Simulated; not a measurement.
Reactions of CH7BSi2 (`BC1[SiH2][SiH2]1`).

Gas-phase electronic energies from the program, PBE0-D4/def2-TZVP geometries. CBS: MP2 limit from def2 TZ/QZ plus the TZ coupled-cluster correction, frozen cores. This one scheme is used for every species. Double bonds are as drawn, so ΔE can hold a change between cis and trans. DFT in def2-TZVPP. For Ge outer-core shells are correlated without core-valence functions, which leaves a few kJ/mol of doubt a bond. Scalar relativity is left out up to krypton. One conformer a species, not always the lowest.

```csv
reaction,MP2/CBS(def2) (eV),r2SCAN-D4 (eV)
`BC1[SiH2][SiH2]1` + `C=C([SiH3])S` → `BSC(=C)[SiH3]` + `C1[SiH2][SiH2]1`,-0.48,-0.51
`BC1[SiH2][SiH2]1` + NH₃ → `NC1[SiH2][SiH2]1` + BH₃,1.79,1.78
`BC1[SiH2][SiH2]1` + `C=C(F)[SiH3]` → `B/C=C(\F)[SiH3]` + `C1[SiH2][SiH2]1`,0.37,0.31
`BC1[SiH2][SiH2]1` + `C[SiH2]F` → `BC[SiH2]F` + `C1[SiH2][SiH2]1`,0.50,0.47
`BC1[SiH2][SiH2]1` + `N[SiH]([SiH3])S` → `BN[SiH]([SiH3])S` + `C1[SiH2][SiH2]1`,-0.84,-0.86
`BC1[SiH2][SiH2]1` + CH₃OH → `COC1[SiH2][SiH2]1` + BH₃,1.86,1.77
`BC1[SiH2][SiH2]1` + `N=C(O)[SiH3]` → `B/N=C(/O)[SiH3]` + `C1[SiH2][SiH2]1`,-0.47,-0.60
`BC1[SiH2][SiH2]1` + `S[CH2][GeH3]` → `BS[CH2][GeH3]` + `C1[SiH2][SiH2]1`,-0.49,-0.55
```

(1) Give the CCSD(T)/CBS values in the same order. (An estimate is asked.)

Largest T1 diagnostic: 0.015, for `B/N=C(/O)[SiH3]`.

Results:

(1) The program gave: -0.50, 1.72, 0.35, 0.46, -0.88, 1.76, -0.49, -0.50 eV.

Wall-clock times of runs on species here (4 to 13 atoms): PBE0-D4/def2-TZVPP single point (19 runs), 0.45 to 4.9 s each; PBE0-D4/def2-TZVP vibrational analysis (15 runs), 3.5 s to 4.7 min each. They ran on 2 to 4 threads of various AMD EPYC, Arm Neoverse and Intel Xeon processors (where recorded). Some hosts were shared, and the program was a development build.
